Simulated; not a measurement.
Consider the formal loss of a carbene: `NC[SiH](N)N` → `[CH2]` (triplet) + `N[SiH](N)N`.

Calculated with an electronic-structure code (gas phase, PBE0-D4/def2-TZVP geometries, no zero-point term in ΔE). CBS: MP2 limit from def2 TZ/QZ plus the TZ coupled-cluster correction, frozen cores. This one scheme is used for every species. Functionals use def2-TZVPP. HSE06 is defined as in plane-wave codes. Triplets are unrestricted, without spin–orbit coupling. Each species was taken in one conformer, which may not be the lowest.

`NC[SiH](N)N`:

Cartesian coordinates in Å:
```
N 1.241 -1.048 -1.218
C 0.513 0.228 -1.287
Si -0.465 0.647 0.267
N -1.654 -0.592 0.387
N 0.416 0.597 1.736
H 0.610 -1.782 -0.914
H 1.959 -0.989 -0.505
H 1.232 1.027 -1.499
H -0.149 0.208 -2.162
H -0.963 2.056 0.183
H -2.223 -0.652 1.216
H -2.173 -0.876 -0.428
H 0.828 1.425 2.132
H 0.831 -0.247 2.091
```

`[CH2]` (triplet):

Z-matrix (Å, degrees):
```
C
H 1 1.079
H 1 1.079 2 134.9
```

`N[SiH](N)N`:

Cartesian coordinates in Å:
```
N -1.048 -0.493 -1.079
Si -0.092 0.380 0.039
N -0.462 -0.341 1.551
N 1.478 0.355 -0.652
H -0.923 -0.351 -2.067
H -1.997 -0.736 -0.848
H -0.351 1.830 0.269
H -0.290 0.162 2.406
H -0.390 -1.336 1.687
H 2.162 1.041 -0.377
H 1.913 -0.510 -0.928
```

| level | ΔE (kJ/mol) | difference from CCSD(T)/CBS |
| --- | --- | --- |
| LDA (SPW92) | 391.7 | 80.7 |
| r2SCANh-D4 | 288.1 | -22.9 |
| HSE06-D4 | 316.4 | 5.4 |
| BHLYP-D4 | 290.9 | -20.1 |
| ωB97M-V | 316.2 | 5.2 |
| PBE | 322.3 | 11.3 |
| revPBE | 298.1 | -12.9 |
| r2SCANh | 285.8 | -25.2 |
| r2SCAN0 | 281.8 | -29.2 |
| HSE06 | 310.1 | -0.9 |
| BHLYP | 281.9 | -29.1 |
| CAM-B3LYP | 302.4 | -8.6 |
| LC-ωPBE | 302.4 | -8.6 |
| CCSD/def2-SVP | 298.6 | -12.4 |
| CCSD(T)/def2-TZVPP | 301.2 | -9.8 |
| HF/def2-QZVPP | 156.3 | -154.7 |
| CCSD(T)/CBS | 311.0 | 0 |

Q: What do rigid-rotor, harmonic-oscillator terms from PBE0-D4/def2-TZVP frequencies (298.15 K, 1 bar) make of the CCSD(T)/CBS value? (Estimate.)

A: The calculation gave: ΔZPE = -28.3 kJ/mol, ΔH = +288.5 kJ/mol, ΔS = 156 J/(mol·K), ΔG = +242.0 kJ/mol. Open shells count their whole term as degenerate.

Largest T1 diagnostic among the species: 0.011.

From PBE to PBE0 (25 % exact exchange), in def2-TZVPP and without D4, ΔE moves by −12.9 kJ/mol. Leaving LDA and LC-ωPBE aside and taking each functional with its dispersion term where it has one, the values, not all of them listed here, spread over 45.5 kJ/mol, from r2SCAN0-D4 to PBE-D4. LDA lies +69.4 kJ/mol from PBE without D4. In def2-TZVPP, CCSD(T) changes the Hartree–Fock value by +144.3 kJ/mol (the triples alone add +12.5 kJ/mol) and MP2 changes it by +151.6 kJ/mol.

CCSD(T)/CBS has its own doubt, a few kJ/mol and more with outer-core shells, so smaller differences from it don't rank the levels.

Wall times of runs on species here (3 to 14 atoms): LC-wPBE/def2-TZVPP single point (3 runs), 0.55 to 3.1 s each; PBE0-D4/def2-TZVPP single point (3 runs), 0.5 to 3.5 s each; r2SCANh-D4/def2-TZVPP single point (3 runs), 0.81 to 6 s each; B97M-V/def2-TZVPP single point (3 runs), 1.1 to 11 s each; PBE0-D4/def2-TZVP relaxation (3 runs), 2.4 to 44 s each; PBE0-D4/def2-TZVP vibrational analysis (3 runs), 1.9 s to 3.5 min each. They ran on 2 to 4 threads of AMD EPYC 7R13 or Arm Neoverse V1. The hosts were shared, and the program was a development build.
